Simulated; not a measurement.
```yaml
crystal:
  periodic: [false, false, false]
  atoms:
    - {symbol: Al, position_ang: [1.021567, -1.440340, -0.369533]}
    - {symbol: Al, position_ang: [0.365969, 1.115981, -1.144595]}
    - {symbol: Ga, position_ang: [-2.779122, -0.591127, -0.288586]}
    - {symbol: Ga, position_ang: [1.850826, 1.432706, 1.221127]}
    - {symbol: As, position_ang: [-0.958442, -2.395338, 0.407438]}
    - {symbol: As, position_ang: [-1.518484, 1.810277, 0.019088]}
    - {symbol: As, position_ang: [2.530091, 0.136319, -1.333586]}
    - {symbol: As, position_ang: [-0.512395, -0.068478, 1.488648]}
basis:
  gaussian: {orbitals: def2-TZVP}
magnetization: {spin_polarized: true, initial_magnetization: 2}
hamiltonian: {xc: pbe0, dispersion: d4}
scf: {omitted_lower_state_checks: [starts]}
output: {orbitals: {seedname: orbitals}}
```

```sh
$ dft run in.yaml --threads 4 --pin off --events-out ev --progress --plain --max-ram 6963MiB
```

Does this run fit into the memory that it is given?

No. It has 362 basis functions, and the program plans for 8 GiB where 7 GiB are given.

Cost: the PBE0-D4/def2-TZVP single point behind this (8 atoms in its input) lasted 8 s of wall time on 4 threads of Intel Xeon at 2.5 GHz. The host was shared, and the program was a development build.
